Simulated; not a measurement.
A set of 12 reactions (substitution), with CCSD(T)/CBS values in kJ/mol:

```csv
reaction,ΔE
`CC(I)CF` + HBr → `FCC(Br)I` + CH₄,24.5
`CCCCSC` + H₂S → `CSCS` + `CCC`,11.8
`CC[SiH2][SbH2]` + `OC(=S)S` → `CCOC(=S)S` + `[SiH3][SbH2]`,80.1
`C=C=C(F)CN` + `[OH][InH2]` → `NC[O][InH2]` + `C=C=CF`,38.2
`BSC(O)O` + CH₃OH → `BSC(O)OC` + H₂O,-20.3
`IC1=CC1` + H₂S → `SC1=CC1` + HI,-7.4
`B[CH](C)[ZnH]` + H–F → `C[CH](F)[ZnH]` + BH₃,160.7
`CS[SiH](N)[SiH3]` + `CC(C)S` → `CSC(C)C` + `N[SiH]([SiH3])S`,-2.3
`Oc1cccs1` + H–F → `Fc1cccs1` + H₂O,18.0
`NCC[CH2][AlH2]` + H–F → `F[CH2][AlH2]` + `CCN`,69.8
`CCCCSC` + CH₃NH₂ → `CCCCNC` + CH₃SH,22.5
`NC[SiH](O)O` + H–F → `O[SiH](O)CF` + NH₃,27.2
```

Gas-phase electronic energies from the program, PBE0-D4/def2-TZVP geometries. CCSD(T)/CBS adds triple-zeta CCSD(T) − MP2 to the extrapolated MP2 energy (def2 sets, frozen cores). This one scheme is used for every species. Functionals use def2-TZVPP. Elements past krypton have def2 core potentials. For Br, I, In, Sb outer-core shells are correlated without core-valence functions, which leaves a few kJ/mol of doubt a bond. Scalar relativity is left out up to krypton. Each species was taken in one conformer, which may not be the lowest.

Question: Give the mean, mean absolute and largest difference (level minus CCSD(T)/CBS, kJ/mol) for: PBE-D4, r2SCAN-D4, ωB97M-V, PBE, PBE0, HF/def2-TZVPP, MP2/def2-TZVPP, SCS-MP2/def2-TZVPP, CCSD/def2-TZVPP, CCSD(T)/def2-TZVPP, MP2/def2-QZVPP, SCS-MP2/def2-QZVPP, HF/CBS(def2), MP2/CBS(def2). (Estimate.)

Answer: The calculation gave: 
| level | mean | mean absolute | largest |
| --- | --- | --- | --- |
| PBE-D4 | -3.5 | 4.5 | -9.8 |
| r2SCAN-D4 | -4.3 | 5.1 | -10.9 |
| ωB97M-V | -3.4 | 4.6 | -12.4 |
| PBE | -5.4 | 7.1 | -16.4 |
| PBE0 | -3.0 | 4.9 | -11.4 |
| HF/def2-TZVPP | -10.9 | 15.0 | -49.6 |
| MP2/def2-TZVPP | 3.0 | 3.8 | 11.1 |
| SCS-MP2/def2-TZVPP | -1.4 | 2.3 | -6.9 |
| CCSD/def2-TZVPP | -1.8 | 3.9 | -8.8 |
| CCSD(T)/def2-TZVPP | -0.9 | 2.1 | -5.0 |
| MP2/def2-QZVPP | 3.5 | 4.8 | 12.4 |
| SCS-MP2/def2-QZVPP | -0.7 | 1.9 | -5.2 |
| HF/CBS(def2) | -10.9 | 14.9 | -48.9 |
| MP2/CBS(def2) | 3.9 | 5.7 | 13.1 |

The largest T1 diagnostic in the set is 0.017, for `[OH][InH2]` (customary mark 0.02).

CCSD(T)/CBS is a level of theory with its own doubt, and the functionals carry their triple-zeta basis error, so these figures describe this set and don't rank the functionals.

Wall-clock times of runs on species here (2 to 19 atoms): PBE-D4/def2-TZVPP single point (42 runs), 0.2 to 6 s each on 2 to 4 threads, plus one NVIDIA H100 GPU for 5 of the runs; B97M-V/def2-TZVPP single point (28 runs), 0.45 to 16 s each on 2 to 4 threads, plus one NVIDIA H100 GPU for one of the runs; MP2/def2-QZVPP single point (28 runs), 3.3 to 52 s each on 2 to 4 threads, plus one NVIDIA H100 GPU for 6 of the runs; PBE0-D4/def2-TZVP vibrational analysis (27 runs), 0.8 s to 4.4 min each on 2 to 4 threads, plus one NVIDIA H100 GPU for one of the runs. They ran on various AMD EPYC, Arm Neoverse and Intel Xeon processors (where recorded). Some hosts and some GPUs were shared, so the times are rough. The program was a development build.
